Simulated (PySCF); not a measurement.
H₃AlClNO (SMILES [NH2][Al]([OH])[Cl]), singlet, at a GFN2-xTB geometry (such geometries of metal compounds can be far from the true shape); LC-WPBE/6-31G, TDA run with PySCF.

This input is right and runs as meant.

PySCF was given this input:
```python
from pyscf import gto, scf, dft, tdscf

mol = gto.Mole()
mol.atom = '''
    Al   -0.344621    0.029596    0.153292
    Cl    1.536900   -0.192687   -0.572725
    O    -0.721197   -0.639938    1.603217
    H    -1.010278   -0.996525    2.428700
    N    -1.563242    0.935345   -0.768364
    H    -2.514073    1.085004   -0.469674
    H    -1.410611    1.374541   -1.662678
'''
mol.basis = '6-31g'
mol.charge = 0
mol.spin = 0
mol.verbose = 4
mol.build()

mf = dft.RKS(mol)
mf.xc = 'lc_wpbe'
mf.kernel()
td = mf.TDA()
td.nstates = 5
td.kernel()
td.analyze()
```

It converges to -834.15953 Eh.

Edit:
```diff
 '''
-mol.basis = '6-31g'
+mol.basis = 'sto-3g'
 mol.charge = 0
```

Problem. Predict the outcome of the edited job.

Solution. A minimal basis was used for excited states. The run ends without an error and gives excitation energies of 7.97, 8.31, 8.38, 9.03, 9.42 eV, where the correct input gives 6.53, 7.87, 8.04, 8.10, 8.62 eV.

Edit:
```diff
 mf.kernel()
-td = mf.TDA()
+td = mf.TDDFT_TDA()
 td.nstates = 5
```

Problem. Predict the outcome of the edited job.

Solution. The class name is misspelt. The run stops with an error: `AttributeError: 'RKS' object has no attribute 'TDDFT_TDA'`.

Edit:
```diff
 td.nstates = 5
+td.analyze()
 td.kernel()
-td.analyze()
```

Problem. What happens when this is run?

Solution. td.analyze() was called ahead of td.kernel(). The run stops with an error: `TypeError: unsupported operand type(s) for *: 'NoneType' and 'float'`.
